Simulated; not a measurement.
Isolated molecules relaxed with PBE0-D4/def2-TZVP; ΔE leaves out vibrations. CCSD(T)/CBS adds triple-zeta CCSD(T) − MP2 to the extrapolated MP2 energy (def2 sets, frozen cores). This one scheme is used for every species. DFT in def2-TZVPP. HSE06 is defined as in plane-wave codes. For Ga outer-core shells are correlated without core-valence functions, which leaves a few kJ/mol of doubt a bond. Scalar relativity is left out up to krypton. One conformer a species, not always the lowest.

Reaction (formal exchange of groups at a C–F bond): `CNC(O)(F)F` + `[GaH3]` → `CN[C](O)(F)[GaH2]` + H–F

Is it downhill or uphill in electronic energy at CCSD(T)/CBS, and by how much? (An estimate is asked.)

Computed: Uphill: ΔE = +2.4 kcal/mol.

What do these levels give: PBE0-D4, r2SCAN0-D4, HSE06-D4, CAM-B3LYP-D4, PBE-QIDH, BLYP, LC-ωPBE, MP2/def2-SVP, CCSD/def2-SVP, HF/def2-TZVPP, SCS-MP2/def2-TZVPP, CCSD/CBS(def2)? (Best estimate.)

The program gave: PBE0-D4 6.2, r2SCAN0-D4 8.9, HSE06-D4 6.2, CAM-B3LYP-D4 7.8, PBE-QIDH 7.1, BLYP 5.8, LC-ωPBE 8.6, MP2/def2-SVP 11.7, CCSD/def2-SVP 13.5, HF/def2-TZVPP 15.7, SCS-MP2/def2-TZVPP 5.0, CCSD/CBS(def2) 3.6 kcal/mol.

What do rigid-rotor, harmonic-oscillator terms from PBE0-D4/def2-TZVP frequencies (298.15 K, 1 bar) make of the CCSD(T)/CBS value? (An estimate is asked.)

The program gave: ΔZPE = -0.2 kcal/mol, ΔH = +3.3 kcal/mol, ΔS = 12 J/(mol·K), ΔG = +2.4 kcal/mol.

Largest T1 diagnostic among the species: 0.013.

In def2-TZVPP, CCSD(T) changes the Hartree–Fock value by −10.5 kcal/mol (the triples alone add −1.1 kcal/mol) and MP2 changes it by −12.7 kcal/mol. The D4 term adds −2.8 kcal/mol with B3LYP and −1.5 kcal/mol with PBE0; it sums over pairs of atoms, weighted by their polarisabilities, and B3LYP, whose exchange is more repulsive, gets the larger term. From r2SCAN to r2SCAN0 (25 % exact exchange), in def2-TZVPP and without D4, ΔE moves by +0.9 kcal/mol.

B3LYP here is the variant with VWN-RPA as its local correlation; programs differ in this.

Wall times of runs on species here (2 to 13 atoms): HSE06-D4/def2-TZVPP single point, 1 s on 2 threads; CCSD(T)/def2-SVP single point (4 runs), 0.15 to 10 s each on 2 to 4 threads, plus one NVIDIA H100 GPU for one of the runs; LC-wPBE/def2-TZVPP single point (2 runs), 2.6 to 5.5 s each on 2 to 4 threads, plus one NVIDIA H100 GPU for one of the runs; PBE0-D4/def2-TZVP vibrational analysis (4 runs), 1.2 s to 2.6 min each on 2 to 4 threads, plus one NVIDIA H100 GPU for one of the runs. The processor was AMD EPYC 7R13 (where recorded). Some hosts and some GPUs were shared, and the program was a development build.
